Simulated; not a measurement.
The numbers below are computed, except where a source is named.
All-electron atom: Bk2+ in [Rn] 5f9. Level of theory: scalar-relativistic Kohn-Sham, PW91, spin-polarised, spherical densities, point nucleus; open shells are filled with parallel spins first (spin-orbit coupling, left out, can overturn this in heavy ions) (a radial shooting solver on a logarithmic mesh with Libxc functionals).

Local quantities along the radius. ELF = 1/(1 + alpha^2) is the electron localisation function; alpha = (tau - tau_W)/tau_unif compares the Pauli kinetic energy density with that of the uniform gas (summed over spins); r v_xc is r times the local exchange-correlation potential of spin up (hartree bohr). tau is taken from the large components.

r (bohr),ELF,alpha,r v_xc
0.0007075,1.000,0.01672,-0.1543
0.0008303,1.000,0.01800,-0.1648
0.0009743,1.000,0.01953,-0.1768
0.001134,1.000,0.02129,-0.1899
0.001331,0.999,0.02356,-0.2055
0.001562,0.999,0.02639,-0.2231
0.001833,0.999,0.02999,-0.2426
0.002134,0.999,0.03437,-0.2631
0.002504,0.998,0.04041,-0.2864
0.002939,0.998,0.04851,-0.3114
0.003421,0.997,0.05902,-0.3364
0.004015,0.994,0.07449,-0.3635
0.004711,0.991,0.09693,-0.3909
0.005485,0.984,0.1284,-0.4165
0.006436,0.969,0.1787,-0.4419
0.007553,0.938,0.2576,-0.4650
0.008864,0.872,0.3827,-0.4849
0.01032,0.758,0.5649,-0.5007
0.01211,0.588,0.8374,-0.5147
0.01421,0.428,1.156,-0.5277
0.01654,0.345,1.378,-0.5432
0.01941,0.347,1.371,-0.5737
0.02278,0.437,1.135,-0.6319
0.02652,0.571,0.8668,-0.7071
0.03112,0.692,0.6673,-0.7856
0.03652,0.746,0.5842,-0.8481
0.04286,0.720,0.6233,-0.8866
0.0499,0.610,0.7990,-0.9004
0.05856,0.440,1.128,-0.9001
0.06872,0.350,1.363,-0.9118
0.08,0.410,1.200,-0.9880
0.09388,0.575,0.8590,-1.115
0.1102,0.692,0.6675,-1.217
0.1282,0.679,0.6869,-1.246
0.1505,0.512,0.9768,-1.212
0.1766,0.328,1.430,-1.162
0.2073,0.373,1.296,-1.242
0.2413,0.579,0.8525,-1.405
0.2831,0.708,0.6422,-1.516
0.3323,0.677,0.6911,-1.492
0.3868,0.497,1.007,-1.374
0.4539,0.308,1.499,-1.243
0.5327,0.378,1.282,-1.273
0.6202,0.582,0.8473,-1.399
0.7278,0.637,0.7546,-1.452
0.854,0.547,0.9093,-1.421
1.002,0.445,1.116,-1.364
1.167,0.436,1.137,-1.328
1.369,0.503,0.9934,-1.297
1.607,0.553,0.8994,-1.235
1.871,0.521,0.9581,-1.131
2.195,0.391,1.248,-0.9741
2.576,0.203,1.983,-0.7757
2.999,0.069,3.683,-0.5886
3.519,0.014,8.403,-0.5065
4.13,0.002,22.10,-0.6002
4.846,0.000,66.17,-0.3512
5.642,0.000,208.0,-0.07082
6.621,0.000,760.5,-0.007902

On this mesh the ELF has minima near r = 0.017, 0.069, 0.18, 0.45, 1.2 bohr, which separate the shells, and maxima near 0.037 (0.75), 0.11 (0.69), 0.28 (0.71), 0.73 (0.64), 1.6 (0.55).

Timing: the run behind this needed 0.56 s on one thread of Arm Neoverse N1. The host was shared with other jobs, which can slow a run.
